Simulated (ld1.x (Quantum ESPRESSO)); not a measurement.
**Building the TM potential for Fr (Z = 87) (LDA (PZ), scalar-relativistic).**

The input file (ld1.x (Quantum ESPRESSO) 7.5):

```
&input
   title='Fr', zed=87., rel=1, dft='PZ', iswitch=3,
   config='[Rn] 5f-2 6d0 7s0.75 7p0.25',
   nld=4, rlderiv=4.55, eminld=-3.0, emaxld=5.0, deld=0.02
 /
 &inputp
   pseudotype=2, tm=.true., lloc=0,
   nlcc=.false.,
   file_pseudopw='Fr.UPF', file_wfcaegen='ae.wfc', file_wfcncgen='nc.wfc', file_beta='beta', file_chi='chi'
 /
4
6P  2  1   6.00   0.00  3.00  3.00  0.0
6D  3  2   0.00   0.00  4.20  4.20  0.0
5F  4  3  -2.00  -0.05  4.10  4.10  0.0
7S  1  0   0.75   0.00  3.80  3.80  0.0
 &test
   configts(1)='6p6 6d0 7s0.75 7p0.25'
 /
```

Command:

```bash
ld1.x < Fr.in > Fr.out
```

The program printed (shortened: banner, matrices, multipoles, cross overlaps and the repeated all-electron block are left out):

```
Program LD1 v.7.5
     --------------------------- All-electron run ----------------------------

     Fr
     scalar relativistic calculation

     atomic number is 87.00
     dft =PZ   lsd =0 sic =0 latt =0  beta=0.20 tr2=1.0E-14
     Exchange-correlation= PZ
                           (   1   1   0   0   0   0   0)
     mesh =1287 r(mesh) = 100.39294 a.u. xmin = -7.00 dx = 0.01250
     1 Ry =  13.60569312 eV, c = 137.03599908

     n l     nl                  e(Ry)          e(Ha)          e(eV)
     1 0     1S 1( 2.00)     -7448.6124     -3724.3062   -101343.5352
     2 0     2S 1( 2.00)     -1362.7459      -681.3730    -18541.1028
     2 1     2P 1( 6.00)     -1151.8800      -575.9400    -15672.1260
     3 0     3S 1( 2.00)      -336.1445      -168.0722     -4573.4785
     3 1     3P 1( 6.00)      -276.7515      -138.3757     -3765.3954
     4 0     4S 1( 2.00)       -81.2856       -40.6428     -1105.9472
     4 1     4P 1( 6.00)       -61.8508       -30.9254      -841.5223
     3 2     3D 1(10.00)      -220.8124      -110.4062     -3004.3056
     5 0     5S 1( 2.00)       -16.3402        -8.1701      -222.3196
     5 1     5P 1( 6.00)       -10.5807        -5.2903      -143.9571
     4 2     4D 1(10.00)       -40.8323       -20.4162      -555.5520
     6 0     6S 1( 2.00)        -2.1379        -1.0689       -29.0871
     5 2     5D 1(10.00)        -4.2696        -2.1348       -58.0906
     4 3     4F 1(14.00)       -17.9994        -8.9997      -244.8938
     6 1     6P 1( 6.00)        -0.9350        -0.4675       -12.7209
     6 2     6D 1( 0.00)        -0.0403        -0.0201        -0.5483
     7 0     7S 1( 0.75)        -0.1877        -0.0939        -2.5538
     7 1     7P 1( 0.25)        -0.0634        -0.0317        -0.8621

     final scf error:  3.0E-15 reached in  26 iterations

     Etot =  -48492.175710 Ry,  -24246.087855 Ha, -659769.661580 eV

     Ekin =   55862.130543 Ry,   27931.065272 Ha,  760043.005368 eV
     Encl = -121870.233322 Ry,  -60935.116661 Ha,-1658128.995403 eV
     Eh   =   18346.820496 Ry,    9173.410248 Ha,  249621.209445 eV
     Exc  =    -830.893427 Ry,    -415.446714 Ha,  -11304.880990 eV

     normalization and overlap integrals

     s(1S/1S) =  1.000000  <r> =   0.0148  <r2> =    0.0003  r(max) =   0.0090
     s(2S/2S) =  1.000000  <r> =   0.0622  <r2> =    0.0046  r(max) =   0.0528
     s(2P/2P) =  1.000000  <r> =   0.0572  <r2> =    0.0040  r(max) =   0.0443
     s(3S/3S) =  1.000000  <r> =   0.1605  <r2> =    0.0295  r(max) =   0.1491
     s(3P/3P) =  1.000000  <r> =   0.1636  <r2> =    0.0311  r(max) =   0.1491
     s(4S/4S) =  1.000000  <r> =   0.3503  <r2> =    0.1384  r(max) =   0.3317
     s(4P/4P) =  1.000000  <r> =   0.3754  <r2> =    0.1600  r(max) =   0.3531
     s(3D/3D) =  1.000000  <r> =   0.1484  <r2> =    0.0258  r(max) =   0.1220
     s(5S/5S) =  1.000000  <r> =   0.7491  <r2> =    0.6276  r(max) =   0.7023
     s(5P/5P) =  1.000000  <r> =   0.8473  <r2> =    0.8070  r(max) =   0.7859
     s(4D/4D) =  1.000000  <r> =   0.3916  <r2> =    0.1766  r(max) =   0.3576
     s(6S/6S) =  1.000000  <r> =   1.7575  <r2> =    3.4654  r(max) =   1.5826
     s(5D/5D) =  1.000000  <r> =   1.0347  <r2> =    1.2230  r(max) =   0.9131
     s(4F/4F) =  1.000000  <r> =   0.3972  <r2> =    0.1864  r(max) =   0.3156
     s(6P/6P) =  1.000000  <r> =   2.2566  <r2> =    5.7875  r(max) =   1.9330
     s(6D/6D) =  1.000000  <r> =   6.4745  <r2> =   53.0821  r(max) =   4.0922
     s(7S/7S) =  1.000000  <r> =   5.3574  <r2> =   32.7317  r(max) =   4.4664
     s(7P/7P) =  1.000000  <r> =   8.2826  <r2> =   78.4514  r(max) =   6.9178

     ------------------------ End of All-electron run ------------------------

     --------------------- Generating NC pseudopotential ---------------------

      Generating local pot.: lloc=0, matching radius rcloc =   3.8000

      Wfc   6P  rcut= 3.032  Using Troullier-Martins method

      Wfc   6D  rcut= 4.196  Using Troullier-Martins method

      Wfc   5F  rcut= 4.092  Using Troullier-Martins method

     ------------------- End of pseudopotential generation -------------------

     Computing logarithmic derivative in   4.55107
     Computing logarithmic derivative in   4.55107
     Computing the partial wave expansion
       no projector for channel:   0
     R is outside the sphere for l=    1 j= 0.00
     R is outside the sphere for l=    2 j= 0.00
     R is outside the sphere for l=    3 j= 0.00

     ---------------------- Testing the pseudopotential ----------------------

     Fr
     scalar relativistic calculation

     atomic number is 87.00   valence charge is  7.00
     dft =PZ   lsd =0 sic =0 latt =0  beta=0.20 tr2=1.0E-14
     mesh =1287 r(mesh) = 100.39294 xmin = -7.00 dx = 0.01250

     n l     nl             e AE (Ry)        e PS (Ry)    De AE-PS (Ry)
     2 1     6P   1( 6.00)       -0.93497       -0.93497        0.00000
     3 2     6D   1( 0.00)       -0.04030       -0.04030       -0.00000
     1 0     7S   1( 0.75)       -0.18770       -0.18770        0.00000
     3 1     7P   1( 0.25)       -0.06336       -0.05737       -0.00599  !

     eps = 2.5E-15  iter = 16

     Etot =  -48492.175710 Ry,  -24246.087855 Ha, -659769.661580 eV
     Etotps =   -21.451382 Ry,     -10.725691 Ha,    -291.860918 eV

     Ekin =       6.829257 Ry,       3.414629 Ha,      92.916777 eV
     Encl =     -27.716153 Ry,     -13.858077 Ha,    -377.097477 eV
     Ehrt =      16.847317 Ry,       8.423658 Ha,     229.219420 eV
     Ecxc =      -3.817518 Ry,      -1.908759 Ha,     -51.939981 eV
     Epseu=     -13.594284 Ry,      -6.797142 Ha,    -184.959657 eV

     ---------------------- End of pseudopotential test ----------------------
```

Generation and configuration tests took about 6 s on one core of a shared server CPU.

Transferability test of the new file with ld1.x, input:

```
&input
   title='Fr', zed=87., rel=1, dft='PZ', iswitch=2,
   config='[Rn] 5f-2 6d0 7s0.75 7p0.25'
 /
 &test
   file_pseudo='Fr.UPF', nconf=10,
   configts(1)='6p6 6d0 7s0.75 7p0.25',
   configts(2)='6p6 6d0 7s1 7p0',
   configts(3)='6p6 6d0 7s0 7p0',
   configts(4)='6p6 6d0 7s0.5 7p0',
   configts(5)='6p6 6d1 7s0 7p0',
   configts(6)='6p6 6d0 7s0 7p1',
   configts(7)='6p5 6d0 7s1 7p0',
   configts(8)='6p6 6d0.5 7s0.5 7p0',
   configts(9)='6p6 6d0 7s0.75 7p0.25', lsdts(9)=1,
   configts(10)='6p6 6d0 7s1 7p0', lsdts(10)=1
 /
```

```bash
ld1.x < Fr.test.in > Fr.test.out
```

Pseudopotential blocks of its output, shortened (energy terms left out):

```
     ---------------------- Testing the pseudopotential ----------------------

     n l     nl             e AE (Ry)        e PS (Ry)    De AE-PS (Ry)
     2 1     6P   1( 6.00)       -0.93497       -0.93497        0.00000
     3 2     6D   1( 0.00)       -0.04030       -0.04030       -0.00000
     1 0     7S   1( 0.75)       -0.18770       -0.18770        0.00000
     3 1     7P   1( 0.25)       -0.06336       -0.05737       -0.00599  !

     eps = 2.4E-15  iter = 16

     Etot =  -48492.175710 Ry,  -24246.087855 Ha, -659769.661580 eV
     Etotps =   -21.451382 Ry,     -10.725691 Ha,    -291.860918 eV

     ---------------------- End of pseudopotential test ----------------------

          ---------------------- Testing the pseudopotential ----------------------

     n l     nl             e AE (Ry)        e PS (Ry)    De AE-PS (Ry)
     2 1     6P   1( 6.00)       -0.90706       -0.90409       -0.00296
     3 2     6D   1( 0.00)       -0.02305       -0.02109       -0.00195
     1 0     7S   1( 1.00)       -0.17172       -0.16986       -0.00186
     3 1     7P   1( 0.00)       -0.04780       -0.04004       -0.00776  !

     eps = 9.0E-17  iter =  9

     Etot =  -48492.206655 Ry,  -24246.103328 Ha, -659770.082606 eV
     Etotps =   -21.483768 Ry,     -10.741884 Ha,    -292.301561 eV
     dEtot_ae =      -0.030945 Ry
     dEtot_ps =      -0.032387 Ry,   Delta E=       0.001442 Ry

     ---------------------- End of pseudopotential test ----------------------

          ---------------------- Testing the pseudopotential ----------------------

     n l     nl             e AE (Ry)        e PS (Ry)    De AE-PS (Ry)
     2 1     6P   1( 6.00)       -1.29438       -1.28907       -0.00531  !
     3 2     6D   1( 0.00)       -0.30466       -0.30128       -0.00338
     1 0     7S   1( 0.00)       -0.44096       -0.43883       -0.00212
     3 1     7P   1( 0.00)       -0.23988       -0.21894       -0.02094  !

     eps = 5.2E-18  iter =  7

     Etot =  -48491.898450 Ry,  -24245.949225 Ha, -659765.889263 eV
     Etotps =   -21.177716 Ry,     -10.588858 Ha,    -288.137499 eV
     dEtot_ae =       0.277260 Ry
     dEtot_ps =       0.273666 Ry,   Delta E=       0.003594 Ry

     ---------------------- End of pseudopotential test ----------------------

          ---------------------- Testing the pseudopotential ----------------------

     n l     nl             e AE (Ry)        e PS (Ry)    De AE-PS (Ry)
     2 1     6P   1( 6.00)       -1.09053       -1.08626       -0.00427
     3 2     6D   1( 0.00)       -0.15743       -0.15488       -0.00255
     1 0     7S   1( 0.50)       -0.30829       -0.30607       -0.00223
     3 1     7P   1( 0.00)       -0.15144       -0.13871       -0.01273  !

     eps = 2.7E-16  iter =  7

     Etot =  -48492.087036 Ry,  -24246.043518 Ha, -659768.455109 eV
     Etotps =   -21.365166 Ry,     -10.682583 Ha,    -290.687888 eV
     dEtot_ae =       0.088674 Ry
     dEtot_ps =       0.086216 Ry,   Delta E=       0.002458 Ry

     ---------------------- End of pseudopotential test ----------------------

          ---------------------- Testing the pseudopotential ----------------------

     n l     nl             e AE (Ry)        e PS (Ry)    De AE-PS (Ry)
     2 1     6P   1( 6.00)       -0.94357       -0.93810       -0.00547  !
     3 2     6D   1( 1.00)       -0.04811       -0.04610       -0.00201
     1 0     7S   1( 0.00)       -0.19330       -0.19155       -0.00176
     3 1     7P   1( 0.00)       -0.07192       -0.06480       -0.00712  !

     eps = 2.8E-15  iter = 10

     Etot =  -48492.060233 Ry,  -24246.030116 Ha, -659768.090431 eV
     Etotps =   -21.337053 Ry,     -10.668527 Ha,    -290.305398 eV
     dEtot_ae =       0.115477 Ry
     dEtot_ps =       0.114329 Ry,   Delta E=       0.001149 Ry

     ---------------------- End of pseudopotential test ----------------------

          ---------------------- Testing the pseudopotential ----------------------

     n l     nl             e AE (Ry)        e PS (Ry)    De AE-PS (Ry)
     2 1     6P   1( 6.00)       -1.01287       -1.02240        0.00953  !
     3 2     6D   1( 0.00)       -0.08271       -0.08797        0.00525  !
     1 0     7S   1( 0.00)       -0.22832       -0.23319        0.00487
     3 1     7P   1( 1.00)       -0.09558       -0.09163       -0.00395

     eps = 1.8E-15  iter = 12

     Etot =  -48492.079417 Ry,  -24246.039708 Ha, -659768.351441 eV
     Etotps =   -21.349588 Ry,     -10.674794 Ha,    -290.475944 eV
     dEtot_ae =       0.096294 Ry
     dEtot_ps =       0.101794 Ry,   Delta E=      -0.005500 Ry

     ---------------------- End of pseudopotential test ----------------------

          ---------------------- Testing the pseudopotential ----------------------

     n l     nl             e AE (Ry)        e PS (Ry)    De AE-PS (Ry)
     2 1     6P   1( 5.00)       -1.52658       -1.53112        0.00453
     3 2     6D   1( 0.00)       -0.44730       -0.44311       -0.00420
     1 0     7S   1( 1.00)       -0.56575       -0.56093       -0.00482
     3 1     7P   1( 0.00)       -0.34406       -0.31294       -0.03112  !

     eps = 8.3E-15  iter = 10

     Etot =  -48490.997758 Ry,  -24245.498879 Ha, -659753.634717 eV
     Etotps =   -20.272340 Ry,     -10.136170 Ha,    -275.819236 eV
     dEtot_ae =       1.177953 Ry
     dEtot_ps =       1.179042 Ry,   Delta E=      -0.001089 Ry

     ---------------------- End of pseudopotential test ----------------------

          ---------------------- Testing the pseudopotential ----------------------

     n l     nl             e AE (Ry)        e PS (Ry)    De AE-PS (Ry)
     2 1     6P   1( 6.00)       -0.92675       -0.92245       -0.00430
     3 2     6D   1( 0.50)       -0.03745       -0.03542       -0.00203
     1 0     7S   1( 0.50)       -0.18385       -0.18199       -0.00186
     3 1     7P   1( 0.00)       -0.06207       -0.05480       -0.00728  !

     eps = 5.7E-16  iter =  9

     Etot =  -48492.133057 Ry,  -24246.066529 Ha, -659769.081255 eV
     Etotps =   -21.410051 Ry,     -10.705026 Ha,    -291.298588 eV
     dEtot_ae =       0.042653 Ry
     dEtot_ps =       0.041330 Ry,   Delta E=       0.001323 Ry

     ---------------------- End of pseudopotential test ----------------------

          ---------------------- Testing the pseudopotential ----------------------

     n l     nl             e AE (Ry)        e PS (Ry)    De AE-PS (Ry)
     2 1     6P   1( 3.00)       -0.93408       -0.93458        0.00050
     3 2     6D   1( 0.00)       -0.04775       -0.04788        0.00013
     1 0     7S   1( 0.75)       -0.19796       -0.19799        0.00003
     3 1     7P   1( 0.25)       -0.07008       -0.06356       -0.00652  !
     2 1     6P   2( 3.00)       -0.92923       -0.92903       -0.00020
     3 2     6D   2( 0.00)       -0.02206       -0.02201       -0.00005
     1 0     7S   2( 0.00)       -0.16549       -0.16560        0.00011
     3 1     7P   2( 0.00)       -0.04479       -0.03967       -0.00512  !

     eps = 9.2E-15  iter = 12

     Etot =  -48492.182305 Ry,  -24246.091153 Ha, -659769.751309 eV
     Etotps =   -21.457883 Ry,     -10.728942 Ha,    -291.949375 eV
     dEtot_ae =      -0.006595 Ry
     dEtot_ps =      -0.006501 Ry,   Delta E=      -0.000093 Ry

     ---------------------- End of pseudopotential test ----------------------

          ---------------------- Testing the pseudopotential ----------------------

     n l     nl             e AE (Ry)        e PS (Ry)    De AE-PS (Ry)
     2 1     6P   1( 3.00)       -0.90714       -0.90468       -0.00246
     3 2     6D   1( 0.00)       -0.03125       -0.02945       -0.00180
     1 0     7S   1( 1.00)       -0.18325       -0.18154       -0.00172
     3 1     7P   1( 0.00)       -0.05446       -0.04600       -0.00846  !
     2 1     6P   2( 3.00)       -0.90138       -0.89801       -0.00337
     3 2     6D   2( 0.00)       -0.00522       -0.00305       -0.00217
     1 0     7S   2( 0.00)       -0.14855       -0.14647       -0.00208
     3 1     7P   2( 0.00)       -0.03054       -0.02380       -0.00674  !

     eps = 9.4E-16  iter =  9

     Etot =  -48492.214313 Ry,  -24246.107157 Ha, -659770.186803 eV
     Etotps =   -21.491512 Ry,     -10.745756 Ha,    -292.406918 eV
     dEtot_ae =      -0.038603 Ry
     dEtot_ps =      -0.040130 Ry,   Delta E=       0.001527 Ry

     ---------------------- End of pseudopotential test ----------------------
```
